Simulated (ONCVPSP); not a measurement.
Au ONCV: all-electron and pseudo phase curves

- Element: gold
- Generator: ONCVPSP 4.0.1
- Type: optimised norm-conserving Vanderbilt (ONCV)
- Functional: PW91
- Relativity: scalar-relativistic
- Frozen core: [Kr] 4d10 4f14
- Valence charge: 19
- Reference configuration: 5s2 5p6 5d10 6s0.75 6p0.25
- Partial waves: 5s+6s: rc 1.80 bohr, ncon 4, nbas 7, qcut 8.3 1/bohr, 2 projectors; 5p+6p: rc 2.05 bohr, ncon 4, nbas 6, qcut 7.8 1/bohr, 3 projectors, debl 3.4 Ha; 5d: rc 1.80 bohr, ncon 4, nbas 8, qcut 7.7 1/bohr, local
- Local potential: the d channel
- Core correction: Teter function, fcfact 5.25, rcfact 1.5

The phase is arctan(r·R′/R) of the radial function R(r), unwrapped; energies in Ha, scanned from -6 to 5 Ha. A pole is an energy at which the radial function vanishes at the test radius. The pseudo phase is shifted by a multiple of π to meet the all-electron one at the reference energy, and phase errors are pseudo minus all-electron; the curves can meet again beyond the range given. Levels narrower than the energy grid can be missing from the lists of poles.

```tsv
channel	radius (bohr)	reference energy (Ha)	poles, all-electron	poles, pseudo	unbroken range about the reference energy with phases within 0.05 rad	phase error 1 Ha above the reference energy (rad)
s	1.83	-0.23	-3.90, 3.96	-3.90, 4.02	the whole range	+0.001
p	2.09	-0.04	-2.12, 3.57	-2.12, 3.57	the whole range	+0.000
d	1.83	-0.28	0.64	0.63	below 2.5	-0.002
```

Phases in the p channel:

```json
{"E (Ha)": "-5.96", "all-electron": "1.398", "pseudo": "1.398"}
{"E (Ha)": "-5.40", "all-electron": "1.385", "pseudo": "1.385"}
{"E (Ha)": "-4.84", "all-electron": "1.369", "pseudo": "1.369"}
{"E (Ha)": "-4.28", "all-electron": "1.349", "pseudo": "1.349"}
{"E (Ha)": "-3.72", "all-electron": "1.318", "pseudo": "1.318"}
{"E (Ha)": "-3.16", "all-electron": "1.261", "pseudo": "1.261"}
{"E (Ha)": "-2.60", "all-electron": "1.035", "pseudo": "1.035"}
{"E (Ha)": "-2.04", "all-electron": "-1.640", "pseudo": "-1.640"}
{"E (Ha)": "-1.48", "all-electron": "-1.833", "pseudo": "-1.833"}
{"E (Ha)": "-0.92", "all-electron": "-1.963", "pseudo": "-1.963"}
{"E (Ha)": "-0.36", "all-electron": "-2.184", "pseudo": "-2.184"}
{"E (Ha)": "0.20", "all-electron": "-2.773", "pseudo": "-2.773"}
{"E (Ha)": "0.76", "all-electron": "-3.838", "pseudo": "-3.838"}
{"E (Ha)": "1.32", "all-electron": "-4.322", "pseudo": "-4.322"}
{"E (Ha)": "1.88", "all-electron": "-4.506", "pseudo": "-4.506"}
{"E (Ha)": "2.44", "all-electron": "-4.602", "pseudo": "-4.602"}
{"E (Ha)": "3.00", "all-electron": "-4.664", "pseudo": "-4.664"}
{"E (Ha)": "3.56", "all-electron": "-4.712", "pseudo": "-4.712"}
{"E (Ha)": "4.12", "all-electron": "-4.755", "pseudo": "-4.755"}
{"E (Ha)": "4.68", "all-electron": "-4.800", "pseudo": "-4.800"}
```

Run time: the ONCVPSP run behind this needed 5.2 s (wall time) on one thread (processor not recorded).
